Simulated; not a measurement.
All-electron atom: Lr+ in [Rn] 5f14 7s2.

Calculated with a radial shooting solver on a logarithmic mesh with Libxc functionals: Dirac Kohn-Sham, PBE, spin-unpolarised, spherical densities, point nucleus.

Energy parts (eV):
| part | energy |
|---|---|
| total | -1028191.15 |
| kinetic | 1367489.81 |
| electron-nucleus | -2755156.06 |
| Hartree | 375672.39 |
| exchange-correlation | -16197.29 |

Orbitals (lengths in bohr, moments of r in powers of bohr):
| orbital | occ. | eigenvalue (eV) | <r> | small-component weight |
|---|---|---|---|---|
| 1s1/2 | 2 | -153855.7 | 0.01138 | 1.68e-01 |
| 2s1/2 | 2 | -30060.57 | 0.04689 | 4.06e-02 |
| 2p1/2 | 2 | -29061.16 | 0.03730 | 4.07e-02 |
| 2p3/2 | 4 | -22214.84 | 0.04918 | 3.25e-02 |
| 3s1/2 | 2 | -7853.218 | 0.1231 | 1.41e-02 |
| 3p1/2 | 2 | -7404.512 | 0.1149 | 1.41e-02 |
| 3p3/2 | 4 | -5780.564 | 0.1361 | 1.16e-02 |
| 3d3/2 | 4 | -5114.157 | 0.1165 | 1.15e-02 |
| 3d5/2 | 6 | -4810.731 | 0.1225 | 1.10e-02 |
| 4s1/2 | 2 | -2131.844 | 0.2651 | 5.34e-03 |
| 4p1/2 | 2 | -1924.284 | 0.2619 | 5.23e-03 |
| 4p3/2 | 4 | -1477.599 | 0.3018 | 4.30e-03 |
| 4d3/2 | 4 | -1162.095 | 0.2947 | 4.08e-03 |
| 4d5/2 | 6 | -1084.515 | 0.3059 | 3.87e-03 |
| 4f5/2 | 6 | -668.8105 | 0.2873 | 3.52e-03 |
| 4f7/2 | 8 | -646.8846 | 0.2926 | 3.44e-03 |
| 5s1/2 | 2 | -504.5116 | 0.5351 | 1.90e-03 |
| 5p1/2 | 2 | -417.8017 | 0.5499 | 1.79e-03 |
| 5p3/2 | 4 | -299.2027 | 0.6331 | 1.42e-03 |
| 5d3/2 | 4 | -175.4149 | 0.6869 | 1.19e-03 |
| 5d5/2 | 6 | -158.1172 | 0.7148 | 1.11e-03 |
| 5f5/2 | 6 | -20.8797 | 0.9755 | 6.37e-04 |
| 5f7/2 | 8 | -18.2276 | 1.010 | 6.03e-04 |
| 6s1/2 | 2 | -78.5121 | 1.173 | 4.65e-04 |
| 6p1/2 | 2 | -52.2305 | 1.301 | 3.74e-04 |
| 6p3/2 | 4 | -33.7136 | 1.584 | 2.49e-04 |
| 7s1/2 | 2 | -11.4728 | 3.179 | 5.85e-05 |

The highest occupied level is 7s1/2 at -11.473 eV. Summed over all electrons, <r^2> = 70.09 bohr^2, which gives a Langevin (diamagnetic) susceptibility term of -55.5 x 10^-6 cm^3/mol. The density falls to 0.001 e/bohr^3 at r = 4.56 bohr.

The run behind this needed 0.24 s of wall time on one thread (processor not recorded).
